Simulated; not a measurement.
Values are calculated unless marked as measured or tabulated.
The mendelevium ion Md10+ is in [Hg] 5f7 6p4. Code: a radial shooting solver on a logarithmic mesh with Libxc functionals. Model: scalar-relativistic Kohn-Sham, r2SCAN, spin-polarised, spherical densities, finite nucleus; meta-GGA in the generalised Kohn-Sham scheme; Fermi nuclear charge, rms radius of each element as measured or else 0.836 A^(1/3) + 0.57 fm. Open shells are filled with parallel spins first. One electron is removed from 6s, 5f, 6p, 5d in turn, with full relaxation. Which removal costs least, and what does each cost?

Answer. 6p 171.94 eV; 5f 184.43 eV; 6s 220.76 eV; 5d 324.38 eV. The 6p electron leaves first.

Run times: 5 timed runs behind this took 0.58 to 0.6 s of wall time each (median 0.59 s), on one thread (processor not recorded).
